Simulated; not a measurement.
A set of 12 reactions (group exchange), with CCSD(T)/CBS values in kJ/mol:

```tsv
reaction	ΔE
`F[C@H]1C[C@@H]1[AlH2]` + `BOC` → `BO[CH2][AlH2]` + `FC1CC1`	29.4
`O[SiH2]PS` + `C=C[SiH2]O` → `C=C[SiH](O)[SiH2]O` + `PS`	41.1
`CS[SiH](N)O` + `C#C[SiH2]N` → `N[SiH2]C#C[SiH](N)O` + CH₃SH	21.3
`B[TeH]` + `CC(Cl)C=N` → `B[Te]C` + `N=CCCl`	-0.5
`BC1=CC1F` + `[SiH3]Br` → `B[SiH2]Br` + `FC1C=C1`	60.9
`C[C@H](F)[Si@H](F)Cl` + `C[NH][GeH2][Cl]` → `F[SiH](Cl)[NH][GeH2][Cl]` + `CC(C)F`	-156.8
`C#CCOC(=O)C=C` + `[SiH3]S` → `C=C[SiH2]S` + `C#CCOC=O`	-8.1
`O=CC(O)[SiH2]O` + `CO[SiH](O)Cl` → `O[SiH2][SiH](O)Cl` + `COC(O)C=O`	172.4
`C=NBI` + `N=CC[SiH3]` → `C=NBC[SiH3]` + `N=CI`	70.2
`B[Se][SiH2]F` + `[CH3][AlH][OH]` → `[CH3][Al]([OH])[SiH2]F` + `B[SeH]`	66.9
`C[C@@H]1O[C@H]1F` + CH₄ → `C[C@@H]1O[C@H]1C` + H–F	-28.0
`[CH3][Ge]([NH2])([Cl])[Cl]` + SiH₄ → `[CH3][Ge]([SiH3])([Cl])[Cl]` + NH₃	-6.9
```

Program: an electronic-structure code. Geometries: PBE0-D4/def2-TZVP. ΔE: electronic, gas phase. CBS: MP2 limit from def2 TZ/QZ plus the TZ coupled-cluster correction, frozen cores. This one scheme is used for every species. Functionals use def2-TZVPP. B3LYP here is the variant with VWN-RPA as its local correlation; programs differ in this. Elements past krypton have def2 core potentials. For Br, Ge, I, Se, Te outer-core shells are correlated without core-valence functions, which leaves a few kJ/mol of doubt a bond. Scalar relativity is left out up to krypton. Each species was taken in one conformer, which may not be the lowest.

Task: Give the mean, mean absolute and largest difference (level minus CCSD(T)/CBS, kJ/mol) for: PBE0-D4, ωB97X-V, B2PLYP, r2SCAN, PBE0, B3LYP, MP2/def2-TZVPP, SCS-MP2/def2-TZVPP, CCSD/def2-TZVPP, HF/def2-QZVPP, MP2/def2-QZVPP, SCS-MP2/def2-QZVPP, MP2/CBS(def2), CCSD/CBS(def2). (An estimate is asked.)

Result: the program gave:
```
             level  mean  mean absolute  largest
           PBE0-D4  -0.9            5.8    -12.8
           ωB97X-V   1.2            5.0     16.6
            B2PLYP   1.8            4.1     14.7
            r2SCAN   2.7            5.1     21.0
              PBE0  -0.7            6.2     14.4
             B3LYP   0.8            7.2     23.2
    MP2/def2-TZVPP   2.9            4.9      9.8
SCS-MP2/def2-TZVPP   2.4            3.7     11.2
   CCSD/def2-TZVPP   0.3            3.5      6.9
     HF/def2-QZVPP   4.5            8.0     22.6
    MP2/def2-QZVPP   2.8            5.4     12.7
SCS-MP2/def2-QZVPP   2.3            3.5      8.6
     MP2/CBS(def2)   2.6            6.0     13.4
    CCSD/CBS(def2)   0.0            1.2     -2.2
```

The largest T1 diagnostic in the set is 0.015, for `C#CCOC=O` (customary mark 0.02).

CCSD(T)/CBS is a level of theory with its own doubt, and the functionals carry their triple-zeta basis error, so these figures describe this set and don't rank the functionals.

Wall-clock times of runs on species here (2 to 15 atoms): PBE0-D4/def2-TZVPP single point (48 runs), 0.15 to 5.5 s each on 2 to 4 threads, plus one NVIDIA H100 GPU for 5 of the runs; CCSD(T)/def2-QZVPP single point (9 runs), 0.75 s to 7.5 min each on 2 to 4 threads; PBE0-D4/def2-TZVP relaxation (48 runs), 0.76 s to 2.3 min each on 2 to 4 threads, plus one NVIDIA H100 GPU for 7 of the runs; PBE0-D4/def2-TZVP vibrational analysis (34 runs), 1.2 s to 4 min each on 2 to 4 threads, plus one NVIDIA H100 GPU for one of the runs. They ran on various AMD EPYC, Arm Neoverse and Intel Xeon processors (where recorded). Some hosts and some GPUs were shared, so the times are rough. The program was a development build.
